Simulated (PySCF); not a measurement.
CH3O, charge +1, singlet, at a GFN2-xTB geometry.

The PySCF input:
```python
from pyscf import gto, scf, dft

mol = gto.Mole()
mol.atom = '''
    O    -0.103649   -0.129330    0.589891
    C     0.111729    0.040165   -0.600830
    H     0.141939    1.016085   -1.104047
    H     0.288384   -0.857768   -1.211331
    H    -0.271502    0.635328    1.201233
'''
mol.basis = 'cc-pvdz'
mol.charge = 1
mol.spin = 0
mol.verbose = 4
mol.build()

mf = dft.RKS(mol)
mf.xc = 'pbe'
mf.kernel()
```

### Question
What does this run give for the HOMO-LUMO gap, number of basis functions, HOMO energy, nuclear repulsion energy, Mulliken (on the basis functions themselves) charges in atom order, total energy?

### Answer

| Property | Value |
|---|---|
| HOMO-LUMO gap | 5.35 eV |
| number of basis functions | 43 |
| HOMO energy | -16.43 eV |
| nuclear repulsion energy | 37.3456 Eh |
| Mulliken (on the basis functions themselves) charges in atom order | O1 0.13, C2 0.26, H3 0.17, H4 0.18, H5 0.26 |
| total energy | -114.6555 Eh |
